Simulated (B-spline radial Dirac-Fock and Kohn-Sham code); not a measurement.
**Auger decay of the N7 hole in Pa³⁺**

System: Pa³⁺, configuration [Rn] 5f2, inside a Watson sphere of charge -3 and radius 2 Å (a model of the Madelung potential; inside it an electron's potential energy is raised by 21.6 eV).

The run's input, task.json:

```json
{"items": [{
  "Z": 91,
  "q": 3,
  "cfg": [[1, 0, 2], [2, 0, 2], [2, 1, 6], [3, 0, 2], [3, 1, 6], [3, 2, 10], [4, 0, 2], [4, 1, 6], [4, 2, 10], [4, 3, 14], [5, 0, 2], [5, 1, 6], [5, 2, 10], [5, 3, 2], [6, 0, 2], [6, 1, 6]],
  "A": 231,
  "rrms": 5.6995,
  "watson": [-3, 2.0],
  "do": ["binding", "quiet", "decay"],
  "holes": ["K", "L1", "L2", "L3", "M1", "M2", "M3", "M4", "M5", "N1", "N2", "N3", "N4", "N5", "N6", "N7"]
}]}
```

Launch: `python xray_run.py task.json out`

Method: independent-particle radiative and Coulomb Auger rates from relativistic LDA hole-state orbitals, with Dirac-Fock energies. Computed with a radial atomic solver. Kinetic energies are configuration averages from the vacuum level; the two-hole energies are estimated from single-hole states.

```
transition  kinetic energy (eV)  width (meV)  share (%)
   N7-O1O7                22.34         8.43        3.9
   N7-O3O4                32.55         20.4        9.5
   N7-O3O5                41.38         56.1       26.1
   N7-O2O7                86.98         8.72        4.0
   N7-O3P1                89.97         5.30        2.5
   N7-O3P3                121.6         6.09        2.8
   N7-O3O6                136.4         2.04        0.9
   N7-O3O7                137.2         15.8        7.3
   N7-O4O5                138.3         14.3        6.6
   N7-O5O5                146.1         11.8        5.5
   N7-O4P3                219.3         3.29        1.5
   N7-O5P3                226.8         7.13        3.3
   N7-O4O7                235.2         13.6        6.3
   N7-O5O6                242.0         2.60        1.2
   N7-O5O7                243.1         19.8        9.2
   N7-O7P3                321.3         2.48        1.2
```

The listed channels hold 92 % of the non-radiative rate. Summed by principal shells, of 0.215 eV in all: NOO 82.4 %, NOP 17.2 %, NPP 0.3 %.
